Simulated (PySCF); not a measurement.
MP2, SCS-MP2 and SOS-MP2 from spin components

System: ethylene carbonate (C3H4O3), singlet, at a GFN2-xTB geometry. Level: MP2/STO-3G run with PySCF. Sums are taken with unrounded values, so a last digit can differ.

The PySCF input:
```python
from pyscf import gto, scf, mp

mol = gto.M(
    atom='''
O     2.023648   -0.101964   -0.022196
C     0.841292   -0.042389   -0.009227
O     0.025280   -1.109066    0.060159
C    -1.329230   -0.704059    0.056644
C    -1.252658    0.834151   -0.028325
O     0.135297    1.100975   -0.061921
H    -1.804684   -1.055102    0.976343
H    -1.829133   -1.152343   -0.806069
H    -1.710429    1.232215   -0.937789
H    -1.685980    1.329456    0.844623
''',
    basis='sto-3g',
    charge=0,
    spin=0,
    verbose=4,
)

mf = scf.RHF(mol)
mf.kernel()

pt = mp.MP2(mf)
pt.kernel()
print('E(MP2) = %.10f' % pt.e_tot)
```

It gave an SCF energy of -336.088681 Eh, a same-spin correlation energy of -0.054679 Eh and an opposite-spin one of -0.231244 Eh.

Q: Work out the MP2, SCS-MP2 (6/5 and 1/3) and SOS-MP2 (1.3 and 0) correlation and total energies.

A: MP2: -0.231244 + (-0.054679) = -0.285924 Eh, total -336.374605 Eh, as the program printed. SCS-MP2: 1.2 × (-0.231244) + (-0.054679)/3 = -0.295720 Eh, total -336.384401 Eh. SOS-MP2: 1.3 × (-0.231244) = -0.300618 Eh, total -336.389299 Eh. Opposite spins carry 81 % of the MP2 correlation; same-spin pairs are already kept apart by exchange.
